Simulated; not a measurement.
Species: Db4+. Configuration: [Rn] 5f14 6d1. All-electron calculation, scalar-relativistic Kohn-Sham, PBEsol, spin-polarised, spherical densities, finite nucleus; open shells are filled with parallel spins first (spin-orbit coupling, left out, can overturn this in heavy ions); Fermi nuclear charge, rms radius 5.96 fm (estimated from 0.836 A^(1/3) + 0.57 fm). Program: a radial shooting solver on a logarithmic mesh with Libxc functionals.

Unscreened Slater integrals over Kohn-Sham orbitals (hartree). They are taken over the spin-up orbitals.

| integral | value |
|---|---|
| F0(6d,6d) | 0.46326 |
| F2(6d,6d) | 0.25172 |
| F4(6d,6d) | 0.16975 |
| F0(6d,5f) | 0.57036 |
| F2(6d,5f) | 0.17769 |
| F4(6d,5f) | 0.090957 |
| G1(6d,5f) | 0.077074 |
| G3(6d,5f) | 0.063815 |
| G5(6d,5f) | 0.049869 |
| F0(6d,6p) | 0.52842 |
| F2(6d,6p) | 0.26090 |
| G1(6d,6p) | 0.29072 |
| G3(6d,6p) | 0.18369 |
| F0(6d,6s) | 0.55502 |
| G2(6d,6s) | 0.13728 |
| F0(5f,5f) | 1.0153 |
| F2(5f,5f) | 0.50943 |
| F4(5f,5f) | 0.33551 |
| F6(5f,5f) | 0.24758 |
| F0(5f,6p) | 0.75207 |
| F2(5f,6p) | 0.31459 |
| G2(5f,6p) | 0.17819 |
| G4(5f,6p) | 0.13607 |
| F0(5f,6s) | 0.88268 |
| G3(5f,6s) | 0.25430 |
| F0(6p,6p) | 0.64972 |
| F2(6p,6p) | 0.35727 |
| F0(6p,6s) | 0.71317 |
| G1(6p,6s) | 0.42920 |
| F0(6s,6s) | 0.81156 |

Derived for the open shells (J is the average intra-shell exchange parameter used in DFT+U). 6d: Racah B = F2/49 - 5 F4/441 = 0.003213 hartree, C = 35 F4/441 = 0.01347 hartree, C/B = 4.19, F4/F2 = 0.674, J = (F2 + F4)/14 = 0.03011 hartree.

Timing: the calculation behind this took 0.51 s of wall time on one thread (processor not recorded).
